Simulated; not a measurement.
CH5AlCl2, closed shell: at the end structure of a reaction step.

The input file, in.yaml:

```yaml
crystal:
  periodic: [false, false, false]
  atoms:
    - {symbol: Al, position_ang: [-0.682871, -0.214712, -0.493679]}
    - {symbol: H, position_ang: [0.529994, 1.642780, -1.380089]}
    - {symbol: Cl, position_ang: [-0.340524, -1.229493, -2.296147]}
    - {symbol: Cl, position_ang: [-2.389978, 1.000952, -0.431447]}
    - {symbol: H, position_ang: [0.938685, 1.500466, -0.763544]}
    - {symbol: C, position_ang: [0.337843, -0.606671, 1.096710]}
    - {symbol: H, position_ang: [1.369655, -0.873682, 0.855937]}
    - {symbol: H, position_ang: [0.342573, 0.238398, 1.789319]}
    - {symbol: H, position_ang: [-0.105375, -1.457935, 1.623040]}
basis:
  gaussian: {orbitals: def2-TZVPP}
hamiltonian: {xc: {name: wB97M-V}}
```

Run by:

```bash
dft run in.yaml --threads 4 --pin off --events-out ev --progress --plain --max-ram 9574MiB
```

The run's output:

```
Functional definition: wB97M-V
  name "wB97M-V"
  cite "Mardirossian & Head-Gordon, J. Chem. Phys. 144, 214110 (2016) doi:10.1063/1.4952647"
  cite "Becke, J. Chem. Phys. 107, 8554 (1997) doi:10.1063/1.475007"
  cite "Vydrov & Van Voorhis, J. Chem. Phys. 133, 244103 (2010) doi:10.1063/1.3521275"
  # Of w^i u^j: cxij and so on, Table III.
  parameter omega = 0.3/bohr
  parameter cx = 0.15
  parameter cx01 = 1.007
  parameter cx10 = 0.259
  parameter css00 = 0.443
  parameter css04 = -1.437
  parameter css10 = -4.535
  parameter css20 = -3.390
  parameter css43 = 4.278
  parameter cos00 = 1.000
  parameter cos10 = 1.358
  parameter cos20 = 2.924
  parameter cos21 = -8.812
  parameter cos60 = -1.390
  parameter cos61 = 9.142
  parameter b = 6.0
  parameter c = 0.01
  gx(w, u) = 1 - cx + cx01*u + cx10*w
  gss(w, u) = css00 + css04*u^4 + css10*w + css20*w^2 + css43*w^4*u^3
  gos(w, u) = cos00 + cos10*w + (cos20 + cos21*u)*w^2 + (cos60 + cos61*u)*w^6
  exchange = spin_sum(e_x_unif_sr(omega)*gx(b97_w, b97_u_x)) + cx*exact_x_sr(omega) + exact_x_lr(omega)
  correlation = spin_sum(e_c_pw_mod_same_spin*gss(b97_w, b97_u_same))
      + integral(e_c_pw_mod_opposite_spin*gos(b97_w_opposite, b97_u_opposite)) + vv10(b, c)
1367 factors; their error is unknown
289 factors; integrals over basis functions are off by at most 2.0e-5 eV
mean field evaluation 1: about -32759.6147 eV, gradient 4.0e1 eV
mean field evaluation 2: about -32761.2836 eV, gradient 3.0e1 eV
mean field evaluation 4: about -32763.3125 eV, gradient 9.0e-1 eV
mean field evaluation 8: about -32763.3547 eV, gradient 3.0e-1 eV
mean field evaluation 16: about -32763.3549 eV, gradient 1.7e-5 eV
mean field -32763.35485640 eV, -1204.0310831730 hartree, gradient 1.7e-5 eV, S^2 0.000000; 0 other end points of the search recorded, 0 dependent functions left out
reference -32763.35490550 eV, -1204.0310849774 hartree; 29, 29 occupied and 198, 198 virtual orbitals, 1367 factors
Total energy: -32763.35490550 eV, -1204.0310849774 hartree
```

Time: 7.5 s of wall clock on 4 CPU threads of an Arm Neoverse V1; the host was shared. Peak host memory: 0.6 GiB.
